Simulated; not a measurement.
Basis-set extrapolation for CH4BNSSi (`B[SiH2]SC#N`) (PBE0-D4/def2-TZVP geometry, frozen core, the Gaussian-basis code of the program). Multiplicity 1, RHF reference.

```
                      def2-TZVPP   def2-QZVPP
                 HF  -805.812985  -805.837539
    MP2 correlation    -0.750945    -0.804132
CCSD(T) correlation    -0.830475      not run
```

Energies in hartree. Use E(X) = E(∞) + A·exp(−7.88·√X) for Hartree–Fock and E(X) = E(∞) + B·X^(−2.97) for correlation, with X = 3 and 4, and add CCSD(T) minus MP2 of the smaller set to the MP2 limit.

Q: What is the CCSD(T) energy at the basis-set limit?

A: HF limit: -805.837539 + (-0.024554) × 0.13774 = -805.84092. MP2 limit: -0.804132 + (-0.053187) × 0.74074 = -0.84353. Higher-order term: -0.830475 − (-0.750945) = -0.07953. Total: -806.76398 hartree, 3.28 eV below CCSD(T)/def2-TZVPP.

Wall times of runs on this molecule (9 atoms): PBE0-D4/def2-TZVPP single point, 5 s; PBE0-D4/def2-TZVP vibrational analysis, 3.3 min. They ran on 2 threads of Arm Neoverse V1. The hosts were shared with other jobs. The program was a development build.
